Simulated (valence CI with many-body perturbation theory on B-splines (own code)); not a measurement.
# No XXXIX in three bases

Calculated by relativistic CI+MBPT: four valence electrons over a frozen Dirac-Fock core [Kr] 4d10 4f14, a basis of 9 s, 9 p, 8 d, 6 f, 3 g, 1 h functions for each j, with the one-electron correlation potential Σ1, the two-electron term Σ2, the three-electron term Σ3, Breit, model QED; selected CI, second order for the rest, scaled by the run's own slope (own B-spline code, finite nucleus).

No measured spectrum was set against this ion. As an estimate, large intervals hold to a few tenths of a per cent, small ones and those within an open d or f shell to about a per cent. The list stops below the first excitations out of the core.

The reference run has the lowest level (5s^2 5p1/2^2) J=0 and an ionisation energy of 1521.34 eV. Its largest variational space holds 14949 state functions.

Levels are named by their leading jj configuration (3d3/2^4 stands for four electrons in 3d with j = 3/2), which in mixed levels can hold well under half, so a name can repeat and another be missing.

Changed runs:
A. basis 6 s, 6 p, 5 d, 3 f, 1 g
B. basis 5 s, 5 p, 4 d, 2 f

Excitation energies of the reference run in cm⁻¹, and shifts in cm⁻¹:

```json
{"Level": "(5s^2 5p1/2 5p3/2) J=1", "Reference": "1118200", "A": "-163", "B": "-426"}
{"Level": "(5s^2 5p1/2 5p3/2) J=2", "Reference": "1143100", "A": "-70", "B": "-71"}
{"Level": "(5s 5p1/2^2 5p3/2) J=2", "Reference": "1832340", "A": "-180", "B": "-348"}
{"Level": "(5s 5p1/2^2 5p3/2) J=1", "Reference": "1915310", "A": "-40", "B": "+100"}
{"Level": "Ionisation energy (eV)", "Reference": "1521.34", "A": "-0.05", "B": "-0.14"}
```

Cost: 3 timed runs behind this needed 99 s to 2.3 min of wall time each, on one thread of Arm Neoverse N1. The hosts were shared, so the times are rough.
